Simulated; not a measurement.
The numbers below are computed, except where a source is named.
Species: Am+. Configuration: [Rn] 5f7 7s1.

Level of theory: scalar-relativistic Kohn-Sham, Slater X-alpha with alpha = 0.667, spin-unpolarised, spherical densities, point nucleus (a radial shooting solver on a logarithmic mesh with Libxc functionals).

Energy parts (hartree):
total: -30365.3630
kinetic: 36288.5589
electron-nucleus: -77409.2339
Hartree: 11230.9002
exchange: -475.5882

Orbitals (lengths in bohr, moments of r in powers of bohr; r(max) is where P^2 peaks):
orbital,occ.,eigenvalue (hartree),r(max)
1s,2,-4614.718,0.007647
2s,2,-873.6810,0.04591
2p,6,-716.9037,0.03963
3s,2,-222.9396,0.1303
3p,6,-179.7993,0.1339
3d,10,-144.3617,0.1096
4s,2,-57.93293,0.2895
4p,6,-43.87056,0.3112
4d,10,-30.41627,0.3140
4f,14,-16.37687,0.2706
5s,2,-13.16132,0.5958
5p,6,-8.73015,0.6643
5d,10,-4.26483,0.7471
6s,2,-2.06171,1.263
6p,6,-1.03292,1.528
7s,1,-0.30953,3.266
5f,7,-0.28137,0.9591

The highest occupied level is 5f at -7.656 eV. Summed over all electrons, <r^2> = 73.69 bohr^2, which gives a Langevin (diamagnetic) susceptibility term of -58.4 x 10^-6 cm^3/mol. The density falls to 0.001 e/bohr^3 at r = 4.55 bohr.

Time and hardware: the calculation behind this needed 0.25 s of wall time on one thread (processor not recorded).
